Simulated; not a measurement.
Q: All-electron atom: Cf IV in [Rn] 5f8.5 6d0.5 (fractional occupations, a model configuration). Calculated with a radial shooting solver on a logarithmic mesh with Libxc functionals: scalar-relativistic Kohn-Sham, SCAN, spin-polarised, spherical densities, finite nucleus; open shells are filled with parallel spins first (spin-orbit coupling, left out, can overturn this in heavy ions); meta-GGA in the generalised Kohn-Sham scheme; Fermi nuclear charge, rms radius 5.84 fm (estimated from 0.836 A^(1/3) + 0.57 fm). Some entries of the table are withheld. Estimate them.

orbital  occ.  eigenvalue (eV)  <r> (bohr)
1s down     1        -135658.9     0.01240
1s up       1        -135658.9     0.01240
2s up       1        -26065.27     0.05196
2s down     1        -26065.21     0.05196
2p up       3        -21146.27     0.04935
2p down     3        -21146.22     0.04935
3s up       1        -6754.179      0.1342
3s down     1        -6753.512      0.1342
3p up       3        -5404.127      0.1400
3p down     3        -5403.353      0.1400
3d up       5        -4340.452      0.1279
3d down     5        -4339.745      0.1279
4s up       1        -1815.689      0.2888
4s down     1        -1815.127      0.2888
4p up       3        -1374.470      0.3136
4p down     3        -1373.979      0.3136
4d up       5        -967.5713      0.3246
4d down     5        -966.9647      0.3245
4f up       7        -552.3639      0.3158
4f down     7        -551.3955      0.3156
5s up       1        -440.3516      0.5906
5s down     1        -437.6064      0.5895
5p up       3        -300.5820      0.6662
5p down     3        -297.1561      0.6655
5d up       5        -162.4355      0.7690
5d down     5        -158.5962      0.7700
6s up       1         -87.1753       1.287
6s down     1         -85.8099       1.295
6p up       3         -53.9269         (1)
6p down     3         -52.3972         (2)
5f up       7              (3)         (4)
5f down   1.5              (5)         (6)
6d up     0.5         -24.8528       2.252

A: 
(1) 6p up <r> (bohr): 1.587
(2) 6p down <r> (bohr): 1.591
(3) 5f up eigenvalue (eV): -36.5538
(4) 5f up <r> (bohr): 1.099
(5) 5f down eigenvalue (eV): -32.6430
(6) 5f down <r> (bohr): 1.116

Time and hardware: the calculation behind this took 0.31 s on one thread (processor not recorded).
